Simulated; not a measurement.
Reactions of CH$_{3}$AlO$_{2}$ (`O=[CH][AlH][OH]`).

Gas-phase electronic energies from the program, PBE0-D4/def2-TZVP geometries. CCSD(T)/CBS is the MP2 limit (def2-TZVPP, def2-QZVPP) plus CCSD(T) − MP2 in def2-TZVPP, frozen cores. This one scheme is used for every species. DFT in def2-TZVPP. For Se outer-core shells are correlated without core-valence functions, which leaves a few kJ/mol of doubt a bond. Scalar relativity is left out up to krypton. Each species was taken in one conformer, which may not be the lowest. Close contacts that the SMILES don't draw, and that count in the energies: F···Al 2.04 Å in `[OH][AlH][S]BF`.

| reaction | CCSD(T)/CBS(def2) (kcal/mol) |
| --- | --- |
| `O=[CH][AlH][OH]` + CH₃SH → `C[S][AlH][OH]` + `C=O` | -30.8 |
| `O=[CH][AlH][OH]` + `OCF` → `[OH][AlH][O]CF` + `C=O` | ? |
| `O=[CH][AlH][OH]` + `C=COB(O)O` → `C=C[O][AlH][OH]` + `O=CB(O)O` | -11.4 |
| `O=[CH][AlH][OH]` + `FBS` → `[OH][AlH][S]BF` + `C=O` | -35.4 |
| `O=[CH][AlH][OH]` + H₂Se → `O=C[SeH]` + `[OH][AlH2]` | ? |
| `O=[CH][AlH][OH]` + `BC` → `B[CH2][AlH][OH]` + `C=O` | -13.7 |

(1) Fill in the missing values. (Best estimate.)

Largest T1 diagnostic: 0.015, for `O=[CH][AlH][OH]`.

## Answers

(1) The program gave: `O=[CH][AlH][OH]` + `OCF` → `[OH][AlH][O]CF` + `C=O`: -38.7 kcal/mol; `O=[CH][AlH][OH]` + H₂Se → `O=C[SeH]` + `[OH][AlH2]`: -3.4 kcal/mol.

Wall times of runs on species here (3 to 11 atoms): PBE0-D4/def2-TZVPP single point (16 runs), 0.35 to 4.7 s each; PBE0-D4/def2-TZVP vibrational analysis (15 runs), 4 s to 2.9 min each. They ran on 2 to 4 threads of various AMD EPYC, Arm Neoverse and Intel Xeon processors (where recorded). Some hosts were shared with other jobs. The program was a development build.
